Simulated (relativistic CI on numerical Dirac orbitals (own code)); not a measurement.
# Radial parameters of Am21+

Method of calculation: Dirac-Coulomb-Breit CI, separate exchange-only KLI orbitals for each configuration, model QED (radiative potential, 1s self-energy scaled to tabulated hydrogen-like ionisation energies), unscaled Slater integrals (own radial code, finite nucleus).

Slater integrals F^k, G^k are unscaled and averaged over j, outside the closed core [Kr] 4d10 4f14; ζ comes from projecting the Hamiltonian with its Breit term on Σ l·s of the shell.

- 5s2 5p6 5d6: F^2(5d,5d) = 140800, F^4(5d,5d) = 97212, ζ(5d) = 39910 cm⁻¹; <r>(5d) = 0.7451, <r^2>(5d) = 0.6236 (bohr units).
- 5s2 5p6 5d5 5f: F^2(5d,5d) = 140900, F^4(5d,5d) = 97274, ζ(5d) = 40127, F^2(5d,5f) = 128390, F^4(5d,5f) = 87227, G^1(5d,5f) = 158890, G^3(5d,5f) = 101440, G^5(5d,5f) = 73875, ζ(5f) = 5644.4 cm⁻¹; <r>(5d) = 0.7443, <r^2>(5d) = 0.6223, <r>(5f) = 0.8427, <r^2>(5f) = 0.8045 (bohr units).
- 5s2 5p5 5d7: ζ(5p) = 402630, F^2(5d,5d) = 140910, F^4(5d,5d) = 97283, F^2(5p,5d) = 146200, G^1(5p,5d) = 181010, G^3(5p,5d) = 115520, ζ(5d) = 40135 cm⁻¹; <r>(5p) = 0.6686, <r^2>(5p) = 0.5006, <r>(5d) = 0.7444, <r^2>(5d) = 0.6224 (bohr units).

Task: Give the Racah parameters of the d shell in 5s2 5p6 5d6.

Result: B = F²/49 − 5F⁴/441 = 1771 cm⁻¹ and C = 35F⁴/441 = 7715 cm⁻¹.

In this model ζ of a weakly bound d, f or g electron outside closed shells comes out too small, for d by up to a factor of two or three and at times with the wrong sign; that of an outer p electron is too small as well.

Averages of the first 10 configurations, taken without configuration mixing, which lowers the lowest level and can move excited configurations by several eV; other configurations of the list can lie among them:

| Configuration | Parity | States | Average energy above the lowest level (eV) |
| --- | --- | --- | --- |
| 5s2 5p6 5d6 | even | 210 | 23.0 |
| 5s2 5p6 5d5 5f | odd | 3528 | 160.5 |
| 5s2 5p5 5d7 | odd | 720 | 170.0 |
| 5s2 5p6 5d5 6s | even | 504 | 148.3 |
| 5s2 5p4 5d8 | even | 675 | 319.1 |
| 5s2 5p6 5d5 5g | even | 4536 | 279.9 |
| 5s 5p6 5d7 | even | 240 | 296.2 |
| 5s2 5p6 5d5 6p | odd | 1512 | 197.2 |
| 5s2 5p6 5d4 6s2 | even | 210 | 277.3 |
| 5s2 5p6 5d4 5f 6s | odd | 5880 | 287.4 |

Time and hardware: the run behind this took 2.8 s of wall time on one thread (processor not recorded).
